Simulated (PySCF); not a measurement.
C2H3O (SMILES [CH-]1CO1), charge -1, singlet, geometry from GFN2-xTB; DF-MP2/def2-SVP in PySCF.

Starting point, a job that works:

The PySCF input:
```python
from pyscf import gto, scf, mp

mol = gto.Mole()
mol.atom = '''
    C     0.12758253    0.83909514   -0.40587053
    O     0.01305692   -0.00449006    0.83668314
    C     0.01266963   -0.63253186   -0.40519283
    H    -0.93552180    1.24899715   -0.58229583
    H    -0.91341079   -1.19766682   -0.63989719
    H     0.90296421   -1.25478943   -0.60489199
'''
mol.basis = 'def2-svp'
mol.charge = -1
mol.verbose = 3
mol.build()

mf = scf.RHF(mol)
mf = mf.density_fit(auxbasis='def2-universal-jkfit')
mf.kernel()

pt = mp.MP2(mf, frozen=3)
pt.kernel()
print('E(MP2) = %.10f' % pt.e_tot)
```

It converges to -152.52541 Eh.

Edit:
```diff
-pt = mp.MP2(mf, frozen=3)
+pt = mf.MP2(frozen=3)
 pt.kernel()
```

Problem. What does the program do after this edit?

Solution. frozen was passed through mf.MP2(...) on a density-fitted mean field, where PySCF 2.14.0 silently ignores it. The run ends without an error, but with the wrong result: -152.53319 Eh against -152.52541 Eh for the correct input (-4.88 kcal/mol). Signs: MP2 correlation energy -0.4690 Eh in place of -0.4612 Eh.

Edit:
```diff
-pt = mp.MP2(mf, frozen=3)
+pt = mp.MP2(mf)
 pt.kernel()
```

Problem. Predict the outcome of the edited job.

Solution. frozen was left out, so core electrons are correlated in a valence basis. The run ends without an error, but with the wrong result: -152.53319 Eh against -152.52541 Eh for the correct input (-4.88 kcal/mol). Signs: MP2 correlation energy -0.4690 Eh in place of -0.4612 Eh.

Edit:
```diff
-pt = mp.MP2(mf, frozen=3)
+pt = mp.MP2(mf)
 pt.kernel()
+pt.frozen = 3
 print('E(MP2) = %.10f' % pt.e_tot)
```

Problem. Predict the outcome of the edited job.

Solution. frozen was set behind kernel(). The run ends without an error, but with the wrong result: -152.53319 Eh against -152.52541 Eh for the correct input (-4.88 kcal/mol). Signs: MP2 correlation energy -0.4690 Eh in place of -0.4612 Eh.
